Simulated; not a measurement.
A set of 12 reactions (ligand exchange), with CCSD(T)/CBS values in kJ/mol:

| reaction | ΔE |
| --- | --- |
| `[F][Al]([F])[F]` + CH₃SH → `C[S][Al]([F])[F]` + H–F | 67.8 |
| `[SiH3]CI` + `NC(=O)S` → `O=C(S)N[SiH3]` + `CI` | -56.0 |
| `[O]=[Ta]([OH])([OH])[Cl]` + H–F → `[O]=[Ta]([OH])([OH])[F]` + HCl | -29.8 |
| `[GeH][Br]` + HCl → `[Cl][GeH]` + HBr | 11.8 |
| `C[N](C)[V](=[NH])([NH2])[NH2]` + H–F → `[NH]=[V]([NH2])([NH2])[F]` + `CNC` | -54.0 |
| `[SiH3][O][GeH3]` + `OPO` → `O[P](O)[GeH3]` + `O[SiH3]` | 32.4 |
| `[Cl][Al]([Cl])[GeH3]` + H–F → `[F][Al]([Cl])[Cl]` + GeH₄ | -138.6 |
| `[AlH2][N]([SiH3])[SiH3]` + `[F][Al]([F])[SH]` → `[F][Al]([F])[S][AlH2]` + `[SiH3]N[SiH3]` | -40.4 |
| `O[SiH](F)I` + HCl → `F[SiH](Cl)I` + H₂O | 13.2 |
| `BN[SiH](F)F` + `C=N` → `C=N[SiH](F)F` + `BN` | 10.9 |
| `F[CH](F)[AlH][SiH3]` + H₂S → `[SiH3][AlH][SH]` + `FCF` | -156.9 |
| `C[SiH](F)CCl` + H₂S → `C[SiH](S)CCl` + H–F | 76.1 |

Computed with an electronic-structure code on PBE0-D4/def2-TZVP structures; ΔE is electronic, products minus reactants. CCSD(T)/CBS is the MP2 limit (def2-TZVPP, def2-QZVPP) plus CCSD(T) − MP2 in def2-TZVPP, frozen cores. This one scheme is used for every species. Functionals use def2-TZVPP. B3LYP here is the variant with VWN-RPA as its local correlation; programs differ in this. def2 core potentials past Kr. For Br, Ge, I, Ta, V outer-core shells are correlated without core-valence functions, which leaves a few kJ/mol of doubt a bond. Scalar relativity is left out up to krypton. Each species was taken in one conformer, which may not be the lowest. Close contacts that the SMILES don't draw, and that count in the energies: Al···F 1.99 Å in `[F][Al]([F])[S][AlH2]`.

(1) Give the mean, mean absolute and largest difference (level minus CCSD(T)/CBS, kJ/mol) for: PBE-D4, PBE0-D4, B3LYP-D4, ωB97X-V, B2PLYP, PBE, PBE0, B3LYP, MP2/def2-TZVPP, CCSD/def2-TZVPP, CCSD(T)/def2-TZVPP, HF/def2-QZVPP, MP2/def2-QZVPP, SCS-MP2/def2-QZVPP. (Best estimate.)

The largest T1 diagnostic in the set is 0.031, for `[NH]=[V]([NH2])([NH2])[F]` (customary mark 0.02).

CCSD(T)/CBS is a level of theory with its own doubt, and the functionals carry their triple-zeta basis error, so these figures describe this set and don't rank the functionals.

Answers

(1) The program gave:
```
             level  mean  mean absolute  largest
            PBE-D4  -4.5            9.5    -22.3
           PBE0-D4  -4.6            7.7    -21.7
          B3LYP-D4  -2.3            6.1    -24.4
           ωB97X-V  -3.4            6.7    -33.3
            B2PLYP  -1.4            6.9    -22.5
               PBE  -5.1            9.5    -33.6
              PBE0  -5.2            7.8    -32.1
             B3LYP  -3.1            9.7    -41.6
    MP2/def2-TZVPP   0.7            4.1     -8.8
   CCSD/def2-TZVPP   0.1            6.3    -15.5
CCSD(T)/def2-TZVPP   0.7            3.3      6.2
     HF/def2-QZVPP  -2.5           19.6    -55.8
    MP2/def2-QZVPP   0.4            4.0      9.8
SCS-MP2/def2-QZVPP   0.5            4.9     13.1
```

Wall-clock times of runs on species here (2 to 18 atoms): PBE-D4/def2-TZVPP single point (41 runs), 0.2 to 9.6 s each on 2 to 4 threads, plus one NVIDIA H100 GPU for one of the runs; B3LYP-D4/def2-TZVPP single point (41 runs), 0.25 to 18 s each on 2 to 4 threads, plus one NVIDIA H100 GPU for one of the runs; wB97X-V/def2-TZVPP single point (41 runs), 0.4 to 21 s each on 2 to 4 threads, plus one NVIDIA H100 GPU for one of the runs; PBE0-D4/def2-TZVP relaxation (41 runs), 0.6 to 78 s each on 2 to 4 threads, plus one NVIDIA H100 GPU for one of the runs; CCSD(T)/def2-QZVPP single point (15 runs), 0.75 to 63 s each on 2 to 4 threads, plus one NVIDIA H100 GPU for one of the runs; PBE0-D4/def2-TZVP vibrational analysis (35 runs), 0.8 s to 4.4 min each on 2 to 4 threads. They ran on various AMD EPYC, Arm Neoverse and Intel Xeon processors (where recorded). Some hosts and some GPUs were shared with other jobs. The program was a development build.
